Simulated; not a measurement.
The numbers below are computed, except where a source is named.
All-electron atom: neutral thulium in [Kr] 4d10 4f13 5s1.5 5p6 6s2 5d0.5 (fractional occupations, a model configuration).

Level of theory: scalar-relativistic Kohn-Sham, TASK exchange with Perdew-Wang LDA correlation, spin-polarised, spherical densities, finite nucleus; open shells are filled with parallel spins first (spin-orbit coupling, left out, can overturn this in heavy ions); meta-GGA in the generalised Kohn-Sham scheme; Fermi nuclear charge, rms radius 5.2256 fm (a radial shooting solver on a logarithmic mesh with Libxc functionals).

Energy parts (eV):
total: -369103.57
kinetic: 401076.18
electron-nucleus: -907145.63
Hartree: 144666.79
exchange-correlation: -7700.91

Orbitals (lengths in bohr, moments of r in powers of bohr):
orbital,occ.,eigenvalue (eV),<r>
1s up,1,-59365.89,0.02002
1s down,1,-59365.81,0.02002
2s up,1,-10048.65,0.08494
2s down,1,-10048.59,0.08494
2p up,3,-8872.229,0.07546
2p down,3,-8872.165,0.07546
3s up,1,-2270.074,0.2211
3s down,1,-2269.387,0.2211
3p up,3,-1912.556,0.2204
3p down,3,-1911.858,0.2204
3d up,5,-1469.538,0.2000
3d down,5,-1468.977,0.1999
4s up,1,-454.8534,0.4992
4s down,1,-453.5374,0.4993
4p up,3,-336.7165,0.5298
4p down,3,-335.3917,0.5298
4d up,5,-178.8475,0.5733
4d down,5,-177.4411,0.5731
4f up,7,-5.8235,0.7844
4f down,6,-4.2756,0.7895
5s up,1,-59.6783,1.228
5s down,0.5,-58.2520,1.232
5p up,3,-31.5102,1.447
5p down,3,-30.2650,1.452
5d up,0.5,-1.1377,2.959
6s up,1,-4.8264,3.896
6s down,1,-4.1773,4.096

The highest occupied level is 5d up at -1.138 eV. Summed over all electrons, <r^2> = 77.08 bohr^2, which gives a Langevin (diamagnetic) susceptibility term of -61 x 10^-6 cm^3/mol. The spin density at the nucleus is 247.6 e/bohr^3 (1s 1.6, 2s 0.0, 3s -5.0, 4s 2.1, 5s 243.5, 6s 5.5). Spin moment in Bohr magnetons: 2. The density falls to 0.001 e/bohr^3 at r = 5.21 bohr.

Empty levels of this run are not shown, since the potential may be unsettled where no density lies.

The run behind this took 0.38 s of wall time on one thread (processor not recorded).
